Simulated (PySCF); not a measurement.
**C₆ coefficients of unlike pairs at PBE0**

Calculated with PySCF 2.14 from the dipole response of each species, C₆(A,B) = (3/π) ∫ α_A(iu) α_B(iu) du, in atomic units, from isotropic polarisabilities. For ions this is the dispersion term alone; charge-induced terms of lower order in 1/R come first.

```
species                configuration                                                                 basis      relativity  α (bohr³)  C₆ (like pair)
   Hf²⁺           [Xe] 4f14 5d2 (3F)  def2-TZVPPD with the def2 core potential (60 electrons) (6s5p3d2f1g)  core potential      14.48           72.76
   Cd³⁺                [Kr] 4d9 (2D)                             aug-cc-pVTZ-PP with ECP28MDF (6s6p5d3f2g)  core potential      3.670           16.20
    Rn⁺  [Xe] 4f14 5d10 6s2 6p5 (2P)  def2-QZVPPD with the def2 core potential (60 electrons) (8s7p5d4f1g)  core potential      22.08           225.1
    Si⁺            [Ne] 3s2 3p1 (2P)                                               dyall-av3z (19s12p3d2f)   spin-free X2C      18.95           99.89
```

Question: Estimate C₆ for Rn⁺ with Cd³⁺.

Answer: The integral gives 55.35. The combination rule 2 C_A C_B / (C_A α_B/α_A + C_B α_A/α_B) gives 54.07 and the geometric mean 60.38.

No spin-orbit coupling is included.

The other pairs:

```json
{"pair": "Rn⁺, Hf²⁺", "C₆": "127.5"}
{"pair": "Cd³⁺, Hf²⁺", "C₆": "31.30"}
{"pair": "Si⁺, Rn⁺", "C₆": "144.2"}
{"pair": "Si⁺, Hf²⁺", "C₆": "82.43"}
{"pair": "Si⁺, Cd³⁺", "C₆": "31.45"}
```
